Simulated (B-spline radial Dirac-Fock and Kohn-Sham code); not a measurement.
Relativistic shifts of the levels of Md⁸⁶⁺

System: the Md⁸⁶⁺ ion in the configuration 1s2 2s2 2p6 3s2 3p3.

Both columns are ΔSCF binding energies of the configuration average from a radial B-spline solver: non-relativistic Hartree-Fock with a point nucleus, and Dirac-Fock with a finite nucleus and the Coulomb interaction alone, averaged over the two j levels with weights 2j+1.

| shell | Hartree-Fock (eV) | Dirac-Fock (eV) | shift (eV) | shift (%) |
| --- | --- | --- | --- | --- |
| 1s | 130979.1 | 155356.0 | +24376.83 | +18.61 |
| 2s | 29762.5 | 36952.2 | +7189.72 | +24.16 |
| 3s | 12475.5 | 14726.1 | +2250.57 | +18.04 |
| 3p | 12267.5 | 13282.5 | +1014.92 | +8.27 |

Relativity binds 1s, 2s, 3s, 3p more strongly, among those listed most of all 2s in relative terms.

Values without a named source are computed, but for edge energies of neutral atoms, which are taken from tables.
